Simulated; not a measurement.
Isolated molecules relaxed with PBE0-D4/def2-TZVP; ΔE leaves out vibrations. CCSD(T)/CBS adds triple-zeta CCSD(T) − MP2 to the extrapolated MP2 energy (def2 sets, frozen cores). This one scheme is used for every species. Functionals use def2-TZVPP. def2 core potentials past Kr. For I outer-core shells are correlated without core-valence functions, which leaves a few kJ/mol of doubt a bond.

Reaction (hydrogenolysis of the Si–Cl bond): `C[Si](Cl)(Cl)I` + H₂ → `C[SiH](Cl)I` + HCl

`C[Si](Cl)(Cl)I`:

Z-matrix (Å, degrees):
```
C
Si 1 1.845
H 1 1.091 2 110.0
H 1 1.092 2 109.6 3 -120.0
H 1 1.092 2 109.9 3 120.1
Cl 2 2.042 1 110.2 3 60.4
Cl 2 2.042 1 110.1 3 179.5
I 2 2.430 1 110.9 3 -60.1
```

H₂:

Cartesian coordinates in Å:
```
H -0.222 0.248 0.168
H 0.222 -0.248 -0.168
```

`C[SiH](Cl)I`:

```xyz
8

C    -0.442   -0.757   -0.583
Si    0.286    0.687    0.317
Cl    2.297    0.801   -0.073
I    -0.060    0.434    2.718
H    -1.515   -0.815   -0.392
H    -0.278   -0.644   -1.658
H     0.024   -1.687   -0.253
H    -0.312    1.981   -0.076
```

HCl:

```xyz
2

Cl    0.283    0.481    0.312
H    -0.283   -0.481   -0.312
```

(1) Is it downhill or uphill in electronic energy at CCSD(T)/CBS, and by how much? (An estimate is asked.)

(2) What do these levels give: revPBE-D4, r2SCAN-D4, PBE0-D4, r2SCAN0-D4, BHLYP-D4, CAM-B3LYP-D4, B2PLYP, PBE, PBE0, r2SCAN0, CCSD/def2-SVP, HF/def2-TZVPP? (An estimate is asked.)

Largest T1 diagnostic among the species: 0.009.

Results:

(1) Computed: Uphill: ΔE = +18.9 kcal/mol.

(2) The calculation gave: revPBE-D4 20.7, r2SCAN-D4 20.0, PBE0-D4 18.7, r2SCAN0-D4 19.3, BHLYP-D4 18.5, CAM-B3LYP-D4 17.6, B2PLYP 17.5, PBE 17.5, PBE0 17.1, r2SCAN0 18.7, CCSD/def2-SVP 14.1, HF/def2-TZVPP 13.4 kcal/mol.

From r2SCAN to r2SCAN0 (25 % exact exchange), in def2-TZVPP and without D4, ΔE moves by −0.9 kcal/mol. At CCSD(T), def2-SVP lies −4.0 kcal/mol from the extrapolated value and def2-TZVPP −1.5 kcal/mol. The D4 term adds +3.1 kcal/mol with B3LYP and +1.7 kcal/mol with PBE0; it sums over pairs of atoms, weighted by their polarisabilities, and B3LYP, whose exchange is more repulsive, gets the larger term.

B3LYP here is the variant with VWN-RPA as its local correlation; programs differ in this.

Wall times of runs on species here (2 to 8 atoms): revPBE-D4/def2-TZVPP single point (4 runs), 0.1 to 1.8 s each; BHLYP-D4/def2-TZVPP single point (4 runs), 0.1 to 2.9 s each; CCSD(T)/def2-SVP single point (4 runs), 0.1 to 3.2 s each; B3LYP-D4/def2-TZVPP single point (4 runs), 0.1 to 5.5 s each; PBE0-D4/def2-TZVP relaxation (4 runs), 0.15 to 20 s each; CCSD(T)/def2-TZVPP single point (4 runs), 0.1 s to 1.8 min each. They ran on 2 to 4 threads of Arm Neoverse V2 or Intel Xeon Platinum 8581C (where recorded). Some hosts were shared, and the program was a development build.
